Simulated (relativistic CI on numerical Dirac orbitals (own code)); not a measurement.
## Calculated levels, Mt102+

Calculated at this level of theory: Dirac-Coulomb-Breit CI, separate exchange-only KLI orbitals for each configuration, QED by a radiative potential, unscaled Slater integrals (own radial code, finite nucleus).

CI space (outside the closed core 1s2): 2s²2p³, 2s2p⁴, 2p⁵, 2s²2p²3s, 2s²2p²3p, 2s²2p²3d, 2p⁴3s, 2p⁴3p, 2s2p³3s, 2p⁴3d, 2s2p³3p, 2s²2p²4s, 2s²2p²4p, 2s2p³3d, 2s²2p3s², 2s²2p²4d. Levels of other configurations are missing.

The lowest level is 2s²2p³ ²P°3/2, with 50 % of that term; Hund's rules for 2s²2p³ give ⁴S° with J = 3/2, of which the calculation keeps J, while another term leads.

```tsv
No.	Configuration	Term	J	E (10³ cm⁻¹)	%	Next component (%)	Landé g
1	2s²2p³	²P°	3/2	0	50	28 ²D°	1.255
2	2s²2p³	⁴S°	3/2	77109	56	44 ²D°	1.395
3	2s²2p³	²D°	5/2	77216	100		1.108
4	2s²2p³	²P°	1/2	78098	100		0.535
5	2s2p⁴(3P)	⁴P	5/2	82232	67	33 ²D	1.379
6	2s2p⁴(1S)	²S	1/2	83803	66	23 ⁴P	1.882
7	2s2p⁴(3P)	²P	3/2	83829	55	34 ²D	1.128
8	2p²(3P)3s	⁴P	1/2	146724	45	33 ²S	1.951
9	2p²(1S)3p	²P°	1/2	148269	48	37 ⁴D°	0.613
10	2s²2p³	²P°	3/2	155724	50	28 ²D°	1.249
11	2s2p⁴(3P)	⁴P	3/2	159978	88	8 ²D	1.556
12	2s2p⁴(1D)	²D	5/2	160277	67	33 ⁴P	1.230
13	2s2p⁴(1D)	²D	3/2	161442	58	41 ²P	0.934
14	2s2p⁴(3P)	²P	1/2	161462	66	34 ⁴P	1.292
15	2p⁵	²P°	3/2	167131	99		1.252
16	2p²(1S)3p	²P°	3/2	171124	37	19 ⁴D°	1.298
17	2p²(1S)3d	²D	3/2	172212	44	31 ⁴F	0.764
18	2p²(1S)3d	²D	5/2	176935	38	17 ⁴D	1.167
19	2p²(3P)4s	⁴P	1/2	221864	45	33 ²S	1.973
20	2p²(1S)4p	²P°	1/2	222485	48	37 ⁴D°	0.637
21	2p²(3P)3s	⁴P	3/2	224225	88	9 ²P	1.613
22	2p²(1D)3s	²D	5/2	224312	66	34 ⁴P	1.249
23	2p²(3P)3s	²P	1/2	224365	67	33 ⁴P	1.257
24	2p²(1D)3s	²D	3/2	224438	64	35 ²P	0.888
25	2p²(3P)3p	⁴P°	1/2	225693	50	28 ⁴D°	1.699
26	2p²(3P)3p	⁴D°	3/2	225714	52	24 ²D°	1.073
27	2p²(1D)3p	²F°	5/2	225756	51	30 ²D°	0.983
28	2p²(1D)3p	²P°	3/2	226668	43	24 ²D°	1.251
29	2s2p³(2P°)<3P°>3s	⁴P°	5/2	228833	50	23 ⁶S°	1.520
30	2s2p³(2P°)<3P°>3s	²P°	3/2	229301	35	23 ⁴S°	1.352
31	2s2p³(2P°)<1P°>3s	²P°	1/2	230260	44	29 ⁴D°	0.804
32	2s2p³(2P°)<3P°>3p	²D	5/2	230466	28	21 ⁴P	1.254
33	2s2p³(2P°)<1P°>3s	²P°	3/2	230474	41	22 ⁴S°	1.331
34	2s2p³(2P°)<3P°>3p	⁴P	3/2	230524	30	18 ⁶P	1.575
35	2s2p³(2P°)<1P°>3p	²D	3/2	231772	36	20 ⁴F	0.927
36	2s2p³(2P°)<1P°>3p	²P	1/2	231779	37	29 ⁴P	1.247
37	2p²(1S)4p	²P°	3/2	231878	36	19 ⁴D°	1.314
38	2p²(1S)4d	²D	3/2	232281	43	31 ⁴F	0.782
39	2p²(1S)4d	²D	5/2	234292	38	17 ⁴D	1.182
40	2s2p⁴(3P)	⁴P	1/2	239402	43	34 ²S	1.855
41	2p⁵	²P°	1/2	244958	100		0.535
42	2p²(3P)3p	⁴D°	5/2	248492	50	37 ⁴P°	1.380
43	2p²(1D)3p	²P°	1/2	248525	38	29 ⁴P°	1.532
44	2p²(1D)3p	²F°	7/2	248545	66	34 ⁴D°	1.170
45	2p²(3P)3p	²D°	3/2	248545	52	33 ²P°	1.038
```

Energies count from the lowest computed level; ° marks odd parity. Percentages are summed over parent terms; the parents shown are those of the largest component, closed shells are left out there, and <> holds an intermediate term.

The mean weight of the leading LS term, summed over parents, in these 45 levels is 55 %, and that of the leading jj configuration (from the same eigenvectors) 100 %, so jj coupling describes them better and the LS labels are nominal.

At this charge energies of transitions that change n are usually good to better than 1 %, and those within a shell (Δn = 0) to a few per cent.

LS names give the leading component of a level, which can be under half, so a name can repeat, a term be missing and a line seem to break the LS rules.

The run behind this needed 0.45 s on one thread (processor not recorded).
